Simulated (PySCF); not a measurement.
This PySCF input asks for the NMR shieldings of SMILES [CH2](/C(C)=C\Cl)[GeH2][PH2], C$_{4}$H$_{10}$ClGeP; the geometry comes from GFN2-xTB.

```python
import basis_set_exchange as bse
import numpy as np
from pyscf import gto, dft
from pyscf.prop import nmr

atoms = """
C    -0.736666    1.821868    1.063975
C    -0.844389    0.605184    0.197639
C    -1.159119    0.705500   -1.088891
Cl   -1.216374   -0.696414   -2.081882
C    -0.561186   -0.712447    0.825565
Ge    0.843369   -1.789087   -0.149703
P     2.074597   -0.644013   -1.724680
H    -0.935601    2.728663    0.498758
H     0.264129    1.884363    1.490813
H    -1.445729    1.756578    1.888532
H    -1.382819    1.628130   -1.597465
H    -0.250835   -0.579607    1.860245
H    -1.465712   -1.322960    0.823236
H     0.220735   -3.031246   -0.743815
H     1.751703   -2.359826    0.937373
H     3.208586   -0.574447   -0.929681
H     1.628314    0.591792   -1.279928
"""
names = dict.fromkeys(["C", "Cl", "Ge", "P", "H"], "pcSseg-1")
basis = {el: gto.basis.parse(bse.get_basis(n, elements=[el], fmt="nwchem")) for el, n in names.items()}
mol = gto.M(atom=atoms, basis=basis, charge=0, verbose=0)
mf = dft.RKS(mol, xc="PBE0")
mf.grids.level = 2
mf.grids.alignment = dft.numint.BLKSIZE   # the property module wants whole blocks of grid points
mf.conv_tol = 1e-9
mf.kernel()

calc = nmr.RKS(mf)   # GIAO
C = mf.mo_coeff
Co = C[:, mf.mo_occ > 0]
resp = mf.gen_response(singlet=True, hermi=2)
def vind(x):   # induced exchange potential for any number of trial vectors
    d = np.einsum("pi,xij,qj->xpq", C, 2 * x.reshape(-1, C.shape[1], Co.shape[1]), Co, optimize=True)
    return np.einsum("xpq,pi,qj->xij", resp(d - d.transpose(0, 2, 1)), C, Co, optimize=True).ravel()
mo1, _ = nmr.rhf.solve_mo1(calc, with_cphf=vind)
sigma = calc.kernel(mo1)
for i, s in enumerate(sigma):   # ppm
    print("%2d %-2s %9.2f" % (i, mol.atom_pure_symbol(i), np.trace(s) / 3))
```

Q: What are the results?

A: 
```
 0 C     161.04
 1 C      39.39
 2 C      62.71
 3 Cl    728.99
 4 C     162.71
 5 Ge   1503.46
 6 P     641.60
 7 H      29.80
 8 H      29.94
 9 H      29.64
10 H      25.72
11 H      30.07
12 H      29.38
13 H      27.22
14 H      27.28
15 H      31.02
16 H      30.81
```

These numbers come from an equivalent density-fitted implementation of the same equations, which agrees with the script to about 0.01 ppm for H and up to a few tenths of a ppm for heavy atoms, so last digits may differ.

Relativistic effects, spin–orbit coupling among them, are left out; they matter for Ge and for the light atoms bonded to it.

Size and cost of the density-fitted run: 207 basis functions, 75 s wall time on 1 thread of an Arm Neoverse N1, shared host; peak memory 0.9 GiB.
